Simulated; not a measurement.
The numbers below are computed, except where a source is named.
Cl, configuration [Ne] 3s2 3p5 (the NIST ground configuration).

Code: a radial shooting solver on a logarithmic mesh with Libxc functionals. Model: Dirac Kohn-Sham, LDA (Slater exchange, Perdew-Wang correlation), spin-unpolarised, spherical densities, finite nucleus; open shells fill j = l - 1/2 first; Fermi nuclear charge, rms radius 3.3654 fm.

Energy parts (Ry):
total: -920.23932
kinetic: 924.32213
electron-nucleus: -2197.84494
Hartree: 406.72510
exchange-correlation: -53.44161

Orbitals (lengths in bohr, moments of r in powers of bohr; r(90%) holds 90 % of the orbital's charge):
| orbital | occ. | eigenvalue (Ry) | <r> | <r^4> | <1/r> | r(90%) |
|---|---|---|---|---|---|---|
| 1s1/2 | 2 | -201.5047 | 0.09121 | 0.0003233 | 16.63 | 0.163 |
| 2s1/2 | 2 | -18.49753 | 0.4459 | 0.1009 | 3.301 | 0.698 |
| 2p1/2 | 2 | -14.16338 | 0.4061 | 0.09077 | 3.220 | 0.676 |
| 2p3/2 | 4 | -14.03895 | 0.4085 | 0.09261 | 3.195 | 0.679 |
| 3s1/2 | 2 | -1.52021 | 1.536 | 13.03 | 0.9063 | 2.34 |
| 3p1/2 | 2 | -0.64527 | 1.838 | 32.83 | 0.7514 | 2.93 |
| 3p3/2 | 3 | -0.63596 | 1.849 | 33.63 | 0.7465 | 2.95 |

The highest occupied level is 3p3/2 at -8.653 eV. The density falls to 0.001 e/bohr^3 at r = 3.92 bohr. Summed over all electrons, <r^2> = 27.80 bohr^2, which gives a Langevin (diamagnetic) susceptibility term of -22 x 10^-6 cm^3/mol. The electron density at the nucleus is 3565 e/bohr^3. For comparison, the ionisation energy in NIST's Atomic Spectra Database is 12.968 eV (measured). In exact Kohn-Sham theory the highest level is minus the ionisation energy, but local and semilocal functionals leave it too shallow, through self-interaction and a potential that decays too fast; potentials with the right tail come closer.

Beside tabulated values, note that spin-unpolarised runs miss the spin-polarisation part of the exchange energy of open shells.

Time and hardware: the calculation behind this took 0.05 s on one thread (processor not recorded).
